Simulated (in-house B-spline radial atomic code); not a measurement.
# Hs III (Hs2+): [Rn] 5f14 6d5 7s1

All numbers are computed (Dirac-Kohn-Sham AM05, spherical fractional occupations; Fermi nucleus of rms radius 5.96664 fm) with a B-spline radial code for spherical atoms, not measured.

Screening seen three ways: the hydrogenic charge with the same mean radius, Z_r = [3n² - l(l+1)]/(2<r>), the one with the same energy, Z_e = n√(-2ε), and Slater's rules. Values are occupation-weighted means over j. An effective charge above Z reflects the relativistic contraction of the inner shells.

| shell | electrons | ε (eV) | <r> (bohr) | Z_r | Z_e | Slater |
| --- | --- | --- | --- | --- | --- | --- |
| 1s | 2 | -173380 | 0.01053 | 142.49 | 112.89 | 107.70 |
| 2s | 2 | -34621 | 0.04321 | 138.85 | 100.89 | 103.85 |
| 2p | 6 | -27796 | 0.04233 | 118.12 | 90.40 | 103.85 |
| 3s | 2 | -9186.7 | 0.1139 | 118.48 | 77.95 | 96.75 |
| 3p | 6 | -7320.2 | 0.1207 | 103.54 | 69.59 | 96.75 |
| 3d | 10 | -5669.5 | 0.1133 | 92.70 | 61.24 | 86.85 |
| 4s | 2 | -2575.5 | 0.2448 | 98.05 | 55.03 | 80.25 |
| 4p | 6 | -1959.3 | 0.2684 | 85.68 | 48.00 | 80.25 |
| 4d | 10 | -1356.3 | 0.2811 | 74.71 | 39.94 | 68.85 |
| 4f | 14 | -845.24 | 0.2686 | 67.02 | 31.53 | 57.45 |
| 5s | 2 | -652.59 | 0.488 | 76.84 | 34.63 | 50.35 |
| 5p | 6 | -446.06 | 0.5542 | 65.86 | 28.63 | 50.35 |
| 5d | 10 | -235.98 | 0.6385 | 54.04 | 20.82 | 36.85 |
| 6s | 2 | -123.26 | 1.028 | 52.55 | 18.06 | 18.35 |
| 6p | 6 | -70.252 | 1.273 | 41.63 | 13.63 | 18.35 |
| 5f | 14 | -61.609 | 0.8046 | 39.15 | 10.64 | 25.45 |
| 7s | 1 | -23.793 | 2.492 | 29.49 | 9.26 | 4.95 |
| 6d | 5 | -23.087 | 1.892 | 26.96 | 7.82 | 6.60 |

The least bound orbital is 6d5/2 at -22.17 eV, while the most diffuse is 7s1/2 (<r> = 2.492 bohr against 1.938 bohr): energy order and size order differ.

Spin-orbit splittings of the orbital energies (j = l + 1/2 above j = l - 1/2 when positive): 2p 8821 eV, 3p 2115 eV, 3d 378.2 eV, 4p 593.6 eV, 4d 99.57 eV, 4f 28.84 eV, 5p 165.2 eV, 5d 23.84 eV, 6p 30.79 eV, 5f 4.504 eV, 6d 2.295 eV.

For the 1s electron the small component carries 18.7 % of the norm, the zero-frequency Breit interaction raises the level by 914.6 eV, self-energy by 702.3 eV, and vacuum polarisation lowers it by 229.5 eV.

Cost: the calculation behind this needed 2.5 s (wall time) on one thread (processor not recorded).
